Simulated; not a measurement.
Results of a calculation; reference values are marked as such.
Trend from Hf to Rn: ionisation energy by Delta-SCF between NIST ground configurations, and size. Level of theory: Dirac Kohn-Sham, PBE, spin-unpolarised, spherical densities, point nucleus; open shells fill j = l - 1/2 first (a radial shooting solver on a logarithmic mesh with Libxc functionals).

\begin{tabular}{lrrrrrrrr}
species & configuration & configuration of the ion & IE (eV) & NIST (eV) & kind & -e(HOMO) (eV) & outermost & <r> outermost (bohr) \\ \hline
Hf & [Xe] 4f14 5d2 6s2 & [Xe] 4f14 5d1 6s2 & 6.695 & 6.825 & exp. & 2.819 (5d3/2) & 6s1/2 & 3.47 \\
Ta & [Xe] 4f14 5d3 6s2 & [Xe] 4f14 5d3 6s1 & 8.371 & 7.550 & exp. & 3.738 (5d3/2) & 6s1/2 & 3.32 \\
W & [Xe] 4f14 5d4 6s2 & [Xe] 4f14 5d4 6s1 & 8.766 & 7.864 & exp. & 4.646 (5d3/2) & 6s1/2 & 3.20 \\
Re & [Xe] 4f14 5d5 6s2 & [Xe] 4f14 5d5 6s1 & 9.160 & 7.834 & exp. & 4.806 (5d5/2) & 6s1/2 & 3.09 \\
Os & [Xe] 4f14 5d6 6s2 & [Xe] 4f14 5d6 6s1 & 9.514 & 8.438 & exp. & 5.672 (5d5/2) & 6s1/2 & 2.99 \\
Ir & [Xe] 4f14 5d7 6s2 & [Xe] 4f14 5d7 6s1 & 9.838 & 8.967 & exp. & 6.295 (6s1/2) & 6s1/2 & 2.91 \\
Pt & [Xe] 4f14 5d9 6s1 & [Xe] 4f14 5d9 & 9.193 & 8.959 & exp. & 5.601 (5d5/2) & 6s1/2 & 2.94 \\
Au & [Xe] 4f14 5d10 6s1 & [Xe] 4f14 5d10 & 9.427 & 9.226 & exp. & 5.780 (6s1/2) & 6s1/2 & 2.87 \\
Hg & [Hg] & [Xe] 4f14 5d10 6s1 & 10.701 & 10.438 & exp. & 6.829 (6s1/2) & 6s1/2 & 2.70 \\
Tl & [Hg] 6p1 & [Hg] & 5.948 & 6.108 & exp. & 2.839 (6p1/2) & 6p1/2 & 3.47 \\
Pb & [Hg] 6p2 & [Hg] 6p1 & 7.365 & 7.417 & exp. & 3.992 (6p1/2) & 6p1/2 & 3.09 \\
Bi & [Hg] 6p3 & [Hg] 6p2 & 6.919 & 7.286 & exp. & 3.709 (6p3/2) & 6p3/2 & 3.26 \\
Po & [Hg] 6p4 & [Hg] 6p3 & 8.205 & 8.418 & exp. & 4.749 (6p3/2) & 6p3/2 & 2.98 \\
At & [Hg] 6p5 & [Hg] 6p4 & 9.457 & 9.318 & exp. & 5.771 (6p3/2) & 6p3/2 & 2.77 \\
Rn & [Rn] & [Hg] 6p5 & 10.692 & 10.749 & exp. & 6.788 (6p3/2) & 6p3/2 & 2.60 \\
\end{tabular}

Reference values: NIST Atomic Spectra Database (exp. = measured, semi-emp. = semi-empirical, theory = theoretical value adopted there). Spin polarisation and multiplet splitting are left out, so open shells lie too high by an amount that depends on their filling.

Beside tabulated values, note that spin-unpolarised runs miss the spin-polarisation part of the exchange energy of open shells.

Run times: 30 timed runs behind this needed 0.16 to 0.19 s of wall time each (median 0.18 s), on one thread (processor not recorded).
